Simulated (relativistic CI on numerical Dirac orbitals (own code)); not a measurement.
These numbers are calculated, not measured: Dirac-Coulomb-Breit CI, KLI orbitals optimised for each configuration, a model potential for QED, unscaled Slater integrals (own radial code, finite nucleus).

The strongest absorption lines from the ground level of an ion, among the configurations computed and to levels below about 1310 eV (vacuum wavelength in Å, gf): 21.414 (6.7), 21.539 (3.6), 22.329 (0.64), 22.517 (3.6), 23.536 (0.53), 26.825 (2.3), 26.861 (0.93), 27.427 (1.1).

(1) Which ion is it?
A. Db58+
B. Ds63+
C. Ds65+
D. Mc68+

## Answers

(1) B. Ds63+ has 47 electrons and the ground level 4s2 4p6 4d10 4f 2F°_5/2; the strongest line goes to 4s2 4p6 4d9 4f2 2F_5/2. The pattern of lines fixes the number of electrons, and along that sequence the line energies rise steadily with the charge (about as its square where n changes within one kind of shell, about linearly where n is kept but much faster in heavy ions where fine structure, which grows about as Z⁴, sets the gap, and irregularly where shells cross), which fixes Z. Configurations outside the model, such as inner-shell arrays, can give stronger lines. At this charge energies of transitions that change n are usually good to better than 1 %, and those within a shell (Δn = 0) to a few per cent.

LS names give the leading component of a level, which can be under half, so a name can repeat, a term be missing and a line seem to break the LS rules.

The run behind this needed 2.8 s of wall time on one thread (processor not recorded).
